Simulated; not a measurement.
Exchange energies: the exact (Fock) value of the Kohn-Sham orbitals and density-functional approximations, as 100 (|E| - |E exact|)/|E exact|, negative where the magnitude is too small. Species: Am+ [Rn] 5f7 7s1; Al3+ [Ne]; Ca2+ [Ar]; Og [Rn] 5f14 6d10 7s2 7p6; Zr4+ [Kr]. Calculated with a radial shooting solver on a logarithmic mesh with Libxc functionals: non-relativistic Kohn-Sham, exchange-only B88, spin-polarised, spherical densities, point nucleus. Every spin shell is full or empty, so the densities are truly spherical. Functionals are evaluated on that one density, not self-consistently.

functional            Am+      Al3+      Ca2+        Og      Zr4+
exact (hartree)  -454.631  -17.4008  -34.9242  -645.709  -109.423
LDA                 -3.51     -8.62     -7.43     -3.22     -5.39
B88                 +0.06     -0.01     -0.03     +0.01     +0.02
PBE                 -0.33     -0.63     -0.56     -0.36     -0.46
PBEsol              -1.67     -3.74     -3.31     -1.57     -2.49
revPBE              -0.25     -0.10     -0.21     -0.30     -0.28
PW91                +0.05     -0.22     -0.14     0.00     -0.03
PW86                -0.44     +0.51     +0.36     -0.54     -0.08
OPTX                +2.10     +0.01     +0.15     +2.29     +0.95
B86b                -0.01     +0.04     +0.03     -0.07     0.00
G96                 +0.48     +0.11     +0.11     +0.45     +0.31
TPSS                -0.46     +0.30     +0.14     -0.54     -0.19
revTPSS             -0.88     -0.31     -0.57     -0.90     -0.87
SCAN                +0.02     +0.35     +0.30     -0.09     +0.22
MS2                 -0.67     +0.19     -0.01     -0.71     -0.49
Tao-Mo              -0.82     -0.03     -0.26     -0.85     -0.74

Cost: 5 timed runs behind this took 0.09 to 0.32 s of wall time each (median 0.17 s), on one thread (processor not recorded).
